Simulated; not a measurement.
Effect of the nuclear size on the hassium ion Hs3+, [Rn] 5f14 6d4 7s1. Method: Dirac Kohn-Sham, BLYP, spin-unpolarised, spherical densities, finite nucleus; open shells are shared between the two j in proportion to 2j + 1; Fermi nuclear charge, rms radius 5.97 fm; computed with a radial shooting solver on a logarithmic mesh with Libxc functionals. The rms radius is varied about that value; shifts are against it.

| rms radius (fm) | total energy shift (eV) | density at nucleus (e/bohr^3) | 1s1/2 shift (meV) | 2s1/2 shift (meV) | 6s1/2 shift (meV) | 6p1/2 shift (meV) | 7s1/2 shift (meV) | 6d5/2 shift (meV) | 7p1/2 (empty) shift (meV) |
|---|---|---|---|---|---|---|---|---|---|
| 4.9642 | -560 | 2.873e+07 | -203000 | -41300 | -184 | -18.7 | -28.7 | 6.13 | -1.63 |
| 5.7757 | -108 | 2.529e+07 | -39200 | -7960 | -35.5 | -3.63 | -5.52 | 1.18 | -0.317 |
| 5.9666 | 0 | 2.461e+07 | 0.000 | 0.000 | 0.000 | 0.000 | 0.000 | 0.000 | 0.000 |
| 6.4738 | 290 | 2.297e+07 | 105000 | 21300 | 95.0 | 9.77 | 14.8 | -3.17 | 0.855 |
| 7.1898 | 704 | 2.102e+07 | 256000 | 51800 | 231 | 23.9 | 36.0 | -7.71 | 2.10 |

Slopes of the eigenvalues against <r^2> in GHz/fm^2, as finite differences over the two radii next to the reference (eigenvalue slopes, not the field-shift constants of lines): 1s1/2 4080000, 2s1/2 828000, 6s1/2 3690, 6p1/2 379, 7s1/2 575, 6d5/2 -123, 7p1/2 (empty) 33.1.

Time and hardware: 5 timed runs behind this took 0.17 to 0.18 s of wall time each (median 0.17 s), on one thread (processor not recorded).
